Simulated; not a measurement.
Exchange energies: the exact (Fock) value of the Kohn-Sham orbitals and density-functional approximations, in hartree. Species: Yb+ [Xe] 4f14 6s1; N [He] 2s2 2p3; He [He]. Calculated with a radial shooting solver on a logarithmic mesh with Libxc functionals: non-relativistic Kohn-Sham, exchange-only B88, spin-polarised, spherical densities, point nucleus. Every spin shell is full or empty, so the densities are truly spherical. Functionals are evaluated on that one density, not self-consistently.

functional	Yb+	N	He
exact	-275.658	-6.56478	-1.01216
LDA	-265.20	-5.8746	-0.87455
B88	-276.61	-6.5687	-1.0160
PW91	-276.55	-6.5501	-1.0078
B86b	-276.46	-6.5753	-1.0145
G96	-277.66	-6.5691	-1.0188
EV93	-275.13	-6.7778	-1.0674
APBE	-277.18	-6.6167	-1.0213
SCAN	-276.46	-6.5762	-1.0194
r2SCAN	-275.79	-6.5684	-1.0194
MVS	-276.35	-6.5581	-1.0201

Run times: 3 timed runs behind this took 0.1 to 0.41 s of wall time each, on one thread (processor not recorded).
